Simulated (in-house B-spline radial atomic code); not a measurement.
## Cm²⁺: [Xe] 4f14 5d10 5f8 6s2 6p5 10g1 (an excited or competing configuration)

Computed with a radial B-spline atomic code at the basis-set limit: Dirac-Hartree-Fock, average of configuration, Fermi nucleus of rms radius 5.81532 fm.

Z_r = [3n² - l(l+1)]/(2<r>); Z_e = n√(-2ε); the last column is Slater's effective charge. Values are occupation-weighted means over j. An effective charge above Z reflects the relativistic contraction of the inner shells.

```tsv
shell	electrons	ε (eV)	<r> (bohr)	Z_r	Z_e	Slater
1s	2	-129230	0.01281	117.12	97.46	95.70
2s	2	-24750	0.05288	113.46	85.30	91.85
2p	6	-20714	0.04977	100.45	78.04	91.85
3s	2	-6439.9	0.1378	97.94	65.27	84.75
3p	6	-5298.4	0.1421	87.98	59.20	84.75
3d	10	-4175.2	0.1313	79.99	52.55	74.85
4s	2	-1746.8	0.2985	80.41	45.32	68.25
4p	6	-1363.4	0.3204	71.79	40.04	68.25
4d	10	-940.32	0.3342	62.84	33.25	56.85
4f	14	-527.65	0.3274	54.98	24.91	45.45
5s	2	-429.19	0.6185	60.63	28.08	38.35
5p	6	-304.21	0.6922	52.73	23.64	38.35
5d	10	-159.23	0.8115	42.52	17.11	24.85
6s	2	-87.414	1.371	39.40	15.21	11.80
6p	5	-55.087	1.657	31.99	12.07	11.80
5f	8	-34.771	1.21	26.04	7.99	15.55
10g	1	-1.2264	46.57	3.01	3.00	-
```

The least bound orbital is 10g7/2 at -1.226 eV, and it is also the most diffuse (<r> = 46.57 bohr).

Spin-orbit splittings of the orbital energies (j = l + 1/2 above j = l - 1/2 when positive): 2p 4744 eV, 3p 1116 eV, 3d 219.2 eV, 4p 300.8 eV, 4d 54.84 eV, 4f 14.62 eV, 5p 74.14 eV, 5d 11.33 eV, 6p 12.91 eV, 5f 1.328 eV, 10g -0.0001569 eV.

For the 1s electron the small component carries 14.1 % of the norm, the zero-frequency Breit interaction raises the level by 593.7 eV, self-energy by 417.3 eV, and vacuum polarisation lowers it by 111 eV.

The density falls to 0.001 bohr⁻³ at 3.467 bohr; Σ<r²> = 2490.5 bohr² gives, by the non-relativistic formula and without the paramagnetism of open shells, a Langevin diamagnetic susceptibility of -1972×10⁻⁶ cm³/mol.

The run behind this took 7.3 s (wall time) on one thread (processor not recorded).
